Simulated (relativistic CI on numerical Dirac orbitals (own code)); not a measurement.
Mt⁷⁰⁺: sensitivity of the levels to the model

Base calculation: Dirac-Coulomb-Breit CI, orbitals from a KLI potential per configuration, a model potential for QED, unscaled Slater integrals.

Configuration list (outside the closed core [Ar] 3d10): 4s2 4p6 4d3, 4s2 4p6 4d2 4f, 4s2 4p5 4d4, 4s 4p6 4d4, 4s 4p6 4d3 4f, 4s2 4p6 4d 4f 5s, 4s2 4p6 4d2 5s, 4s2 4p6 4d2 5p, 4s2 4p6 4d2 5d, 4s2 4p5 4d3 5s, 4s2 4p6 4d 4f2, 4s2 4p6 4f3, 4s 4p6 4d 4f3, 4s2 4p6 4f2 5s, 4s2 4p6 4f2 5p, 4s2 4p6 4d 5s2, 4s2 4p6 4f 5s2, 4s 4p6 4d 4f 5s2, 4s2 4p6 5s2 5p. Double excitations out of closed p, d and f shells are left out; levels of such configurations are missing from the list, as are those of other unlisted configurations, and high levels can miss mixing partners. These lack a partner that the ground configuration has and come out too high: 4s2 4p6 4d2 5d, 4s2 4p5 4d3 5s.

The lowest level and the first level of each name with at least 55 % of one term (blank where a level has no safe partner in the second run):

| Level | Base (eV) | Shift (eV) |
| --- | --- | --- |
| 4s2 4p6 4d3 2D_3/2 | 0.000 | 0.000 |
| 4s2 4p6 4d3 4F_5/2 | 133.491 | +0.002 |
| 4s2 4p6 4d3 4F_7/2 | 272.846 | +0.003 |
| 4s2 4p6 4d3 2H_11/2 | 283.531 | +0.003 |
| 4s2 4p6 4d3 2F_7/2 | 288.961 | +0.004 |
| 4s2 4p6 4d2 4f 4I°_9/2 | 477.162 | -0.371 |
| 4s2 4p5 4d4 2K°_15/2 | 576.238 | -0.286 |

At this charge energies of transitions that change n are usually good to better than 1 %, and those within a shell (Δn = 0) to a few per cent.

Task: One thing was changed in a second run, which moved the levels as shown. Which?
A. configuration mixing switched off
B. QED terms removed
C. Breit term removed
D. one mean potential for all configurations

Result: D. One mean potential for all configurations. One potential for all configurations removes the relaxation of the orbitals, which moves whole configurations and changes the integrals a little.

LS names give the leading component of a level, which can be under half, so a name can repeat, a term be missing and a line seem to break the LS rules.

Timing: of two timed runs behind this, the shorter took 1.6 s of wall time and the longer 2.8 s, on one thread of Intel Xeon Platinum 8488C (Sapphire Rapids). The hosts were shared with other jobs, which can slow a run.
